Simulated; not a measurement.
Values are calculated unless marked as measured or tabulated.
All-electron atom: the francium ion Fr8+ in [Xe] 4f14 5d10 6s1 (the NIST ground configuration).

Level of theory: scalar-relativistic Kohn-Sham, SCAN, spin-polarised, spherical densities, finite nucleus; open shells are filled with parallel spins first (spin-orbit coupling, left out, can overturn this in heavy ions); meta-GGA in the generalised Kohn-Sham scheme; Fermi nuclear charge, rms radius 5.6951 fm (a radial shooting solver on a logarithmic mesh with Libxc functionals).

Energy parts (eV):
total: -659532.62
kinetic: 758757.53
electron-nucleus: -1648156.10
Hartree: 241463.67
exchange-correlation: -11597.72

Orbitals (lengths in bohr, moments of r in powers of bohr; r(max) is where P^2 peaks):
orbital  occ.  eigenvalue (eV)   <1/r>      <r^2>       <r^4>    r(max)
1s up       1        -101526.2   111.3  0.0003057   2.626e-07  0.008953
1s down     1        -101526.1   111.3  0.0003057   2.626e-07  0.008953
2s up       1        -18689.74   26.23   0.004596  0.00003688   0.05249
2s down     1        -18689.68   26.23   0.004596  0.00003688   0.05249
2p up       3        -15816.00   22.51   0.004005  0.00003196   0.04426
2p down     3        -15815.94   22.51   0.004005  0.00003196   0.04426
3s up       1        -4701.017   9.711    0.02944    0.001307    0.1481
3s down     1        -4700.982   9.710    0.02944    0.001307    0.1481
3p up       3        -3887.151   8.645    0.03100    0.001506    0.1495
3p down     3        -3887.108   8.645    0.03100    0.001506    0.1495
3d up       5        -3116.624   8.061    0.02578    0.001162    0.1223
3d down     5        -3116.569   8.061    0.02578    0.001162    0.1223
4s up       1        -1221.029   4.207     0.1381     0.02733    0.3316
4s down     1        -1220.990   4.207     0.1381     0.02733    0.3316
4p up       3        -953.4627   3.752     0.1593     0.03716    0.3516
4p down     3        -953.4252   3.751     0.1593     0.03716    0.3516
4d up       5        -661.9608   3.383     0.1761     0.04822    0.3559
4d down     5        -661.8914   3.383     0.1761     0.04822    0.3559
4f up       7        -346.7765   3.021     0.1859     0.06386    0.3145
4f down     7        -346.6666   3.021     0.1858     0.06385    0.3145
5s down     1        -324.3164   1.835     0.6287      0.5565    0.7039
5s up       1        -324.2520   1.836     0.6280      0.5555    0.7037
5p down     3        -245.0920   1.595     0.7948      0.9031    0.7819
5p up       3        -245.0406   1.594     0.7959      0.9088    0.7819
5d up       5        -155.8838   1.304      1.145       1.976    0.8981
5d down     5        -155.5173   1.311      1.130       1.911    0.8972
6s up       1        -117.1084  0.8328      2.743       10.24     1.499

The highest occupied level is 6s up at -117.11 eV. For comparison, the ionisation energy in NIST's Atomic Spectra Database is 120 eV (theoretical). In exact Kohn-Sham theory the highest level is minus the ionisation energy, but local and semilocal functionals leave it too shallow, through self-interaction and a potential that decays too fast; potentials with the right tail come closer. The electron density at the nucleus is 4.457e+06 e/bohr^3 (large components only).

Empty levels of this run are not shown, since the potential may be unsettled where no density lies.

Time and hardware: the run behind this needed 0.33 s of wall time on one thread (processor not recorded).
